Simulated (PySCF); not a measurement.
Two species compared at the same levels of theory.

First species: C₅H₁₀N₂OSi.
Geometry (PBE0-D3(BJ)/def2-SVP, Å), atoms numbered from 1 in this order:
```xyz
19
C5H10N2OSi angstrom
C      3.0680    0.6012   -0.4498
C      1.7243    0.0260   -0.8243
O      1.3072   -0.8796    0.1796
Si    -0.1673   -1.6159    0.2321
N     -1.4635   -0.4050    0.1994
C     -1.7618    0.5334    1.1721
C     -2.7838    1.2945    0.6669
N     -3.1281    0.8607   -0.5864
C     -2.3320   -0.1421   -0.8353
H      3.4122    1.3104   -1.2171
H      3.8167   -0.1987   -0.3505
H      3.0032    1.1315    0.5117
H      1.7868   -0.4965   -1.7978
H      0.9784    0.8344   -0.9378
H     -0.4365   -2.4649   -0.9617
H     -0.2155   -2.3541    1.5142
H     -1.2264    0.5733    2.1183
H     -3.2926    2.1319    1.1433
H     -2.3268   -0.7368   -1.7502
```

Second species: MoN(NH2)3 (singlet state).
SMILES: `[N]#[Mo]([NH2])([NH2])[NH2]`

Levels: PBE0/def2-SVPD for HOMO energy, LUMO energy, HOMO–LUMO gap and static isotropic polarisability; TDDFT PBE0/def2-SVPD for lowest singlet excitation; TDA PBE0/def2-SVPD for lowest triplet excitation (Tamm–Dancoff); ΔSCF PBE0/def2-SVPD for vertical ionisation energy. Geometries: PBE0-D3(BJ)/def2-SVP. Each species is one conformer at its optimised geometry, gas phase (atoms past krypton carry core potentials, spin–orbit coupling is left out); the electronic structure was computed with PySCF and density fitting.

The conformers computed, where there is a choice (atom-mapped SMILES and torsion angles):
- `[CH3:1][CH2:2][O:3][SiH2:4][n:5]1[cH:6][cH:7][n:8][cH:9]1`: C1–C2–O3–Si4 174°, C2–O3–Si4–N5 -56°, O3–Si4–N5–C6 -66°

```json
{"property": "HOMO energy", "column X": "-6.80 eV", "column Y": "-6.95 eV"}
{"property": "LUMO energy", "column X": "-0.02 eV", "column Y": "-0.75 eV"}
{"property": "HOMO–LUMO gap", "column X": "6.78 eV", "column Y": "6.20 eV"}
{"property": "lowest singlet excitation", "column X": "6.00 eV", "column Y": "4.99 eV"}
{"property": "lowest triplet excitation (Tamm–Dancoff)", "column X": "4.26 eV", "column Y": "4.19 eV"}
{"property": "static isotropic polarisability", "column X": "99.3 au", "column Y": "74.5 au"}
{"property": "vertical ionisation energy", "column X": "8.79 eV", "column Y": "8.73 eV"}
```

Q: Which column belongs to which species?

A: Column X is the first species and column Y the second. The first has 19 atoms and 76 electrons, the second 11 and 76.

Q: How does each property change from the first species to the second?

A: HOMO energy -0.15 eV; LUMO energy -0.73 eV; HOMO–LUMO gap -0.58 eV; lowest singlet excitation -1.01 eV; lowest triplet excitation (Tamm–Dancoff) -0.07 eV; static isotropic polarisability -24.8 au; vertical ionisation energy -0.06 eV.

On the first: The 10 singlets span 6.00 to 7.35 eV, and their oscillator strengths add up to 0.24. No computed singlet falls in the visible range (750 to 380 nm, 1.65 to 3.26 eV); S1 lies 2.74 eV above its blue end.

On the second: In wavenumbers S1 is 40300 cm⁻¹ (1 eV = 8065.54 cm⁻¹). The vertical singlet–triplet gap S1 − T1 is 0.80 eV (TDDFT singlet less Tamm–Dancoff triplet). Atoms past krypton carry effective core potentials; spin–orbit coupling is left out.

Of two timed runs behind this (TDDFT PBE0/def2-SVPD; inputs of 11 to 19 atoms), the shorter took 63 s of wall time and the longer 7.3 min, on one thread of AMD EPYC (where recorded). Some hosts were shared with other jobs, which can slow a run.
